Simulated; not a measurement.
Neutral manganese, 25 electrons, occupied as [Ar] 3d5 4s2.

Method: scalar-relativistic Kohn-Sham, r2SCAN, spin-unpolarised, spherical densities, finite nucleus; meta-GGA in the generalised Kohn-Sham scheme; Fermi nuclear charge, rms radius 3.7057 fm; computed with a radial shooting solver on a logarithmic mesh with Libxc functionals.

Energy parts (Ry):
| part | energy |
|---|---|
| total | -2316.93169 |
| kinetic | 2342.53864 |
| electron-nucleus | -5530.31332 |
| Hartree | 975.00527 |
| exchange-correlation | -104.16229 |

Orbitals (lengths in bohr, moments of r in powers of bohr):
[
 {"orbital": "1s", "occ.": "2", "eigenvalue (Ry)": "-474.2936", "<r^4>": "0.00006421", "<r^2>": "0.004991", "<r>": "0.06091"},
 {"orbital": "2s", "occ.": "2", "eigenvalue (Ry)": "-55.33647", "<r^4>": "0.01478", "<r^2>": "0.09183", "<r>": "0.2788"},
 {"orbital": "2p", "occ.": "6", "eigenvalue (Ry)": "-46.77162", "<r^4>": "0.01149", "<r^2>": "0.07499", "<r>": "0.2469"},
 {"orbital": "3s", "occ.": "2", "eigenvalue (Ry)": "-6.54087", "<r^4>": "1.133", "<r^2>": "0.8357", "<r>": "0.8512"},
 {"orbital": "3p", "occ.": "6", "eigenvalue (Ry)": "-4.14657", "<r^4>": "1.639", "<r^2>": "0.9641", "<r>": "0.9044"},
 {"orbital": "3d", "occ.": "5", "eigenvalue (Ry)": "-0.49811", "<r^4>": "12.58", "<r^2>": "2.026", "<r>": "1.222"},
 {"orbital": "4s", "occ.": "2", "eigenvalue (Ry)": "-0.39041", "<r^4>": "209.2", "<r^2>": "11.11", "<r>": "3.099"}
]

The highest occupied level is 4s at -5.312 eV. For comparison, the ionisation energy in NIST's Atomic Spectra Database is 7.434 eV (measured). In exact Kohn-Sham theory the highest level is minus the ionisation energy, but local and semilocal functionals leave it too shallow, through self-interaction and a potential that decays too fast; potentials with the right tail come closer. The electron density at the nucleus is 1.325e+04 e/bohr^3 (large components only). The density falls to 0.001 e/bohr^3 at r = 4.56 bohr. Summed over all electrons, <r^2> = 40.45 bohr^2, which gives a Langevin (diamagnetic) susceptibility term of -32 x 10^-6 cm^3/mol.

Beside tabulated values, note that spin-unpolarised runs miss the spin-polarisation part of the exchange energy of open shells.

Cost: the calculation behind this took 0.11 s on one thread (processor not recorded).
